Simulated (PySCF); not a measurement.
An unknown shows these calculated signals:

$^{1}$H NMR (400 MHz, computed): δ 10.27 (s, 1H), 8.23 (m, 2H), 7.40 (m, 2H).

$^{13}$C{$^{1}$H} NMR (computed): δ 195.5 (CH), 177.4 (C), 140.6 (CH), 138.9 (C), 121.9 (CH).

[PySCF 2.14: shielding tensors at B97-2/pcSseg-2 (GIAO); geometry: PBE0-D3(BJ)/def2-TZVP; no solvent; a single conformation; non-relativistic; fast rotation and ring inversion assumed for equivalent nuclei]

Referencing at the same level of theory: TMS for $^{1}$H (31.64 ppm), $^{13}$C (185.38 ppm).

Question: Which of these does the molecule contain: a methoxy group, an aldehyde, a CF3 group, a benzene ring, a (CH3)2CH unit?

Answer: 
- A methoxy group: no.
- An aldehyde: yes (δC 195.5; δH 10.27 (s)).
- A CF3 group: no.
- A benzene ring: yes.
- A (CH3)2CH unit: no.

The data belong to `O=Cc1ccc(F)cc1`, C7H5FO; they needn't prove each group on their own.

Carbon signals by region: 2 in the far downfield region (above 160 ppm), 3 in the sp2 and nitrile region (100–160 ppm). Above 160 ppm: 195.5, aldehyde carbonyl carbon, 177.4, aromatic carbon bearing fluorine.

Splittings by $^{19}$F in the carbon and heteronuclear signals aren't shown, as no couplings were computed. Shifts are as computed. Against solution values, carbons near 30 ppm lie about +3 ppm off and those near 130 ppm about +7 ppm. Of 1309 compounds with measured shifts, 239 miss one by over three times the rms of a fit or turn the order of signals round; such compounds aren't used in these exercises. Multiplicities follow the n + 1 count of equivalent neighbours, as no J values were calculated; m marks all less simple cases, F and P coupling included.

Cost: the B97-2/pcSseg-2 NMR shielding run behind this (14 atoms in its input) took 45 s (wall time) on 2 threads of Intel Xeon Platinum 8375C, with a peak memory of 2.6 GiB. The host was shared, so the time is rough.
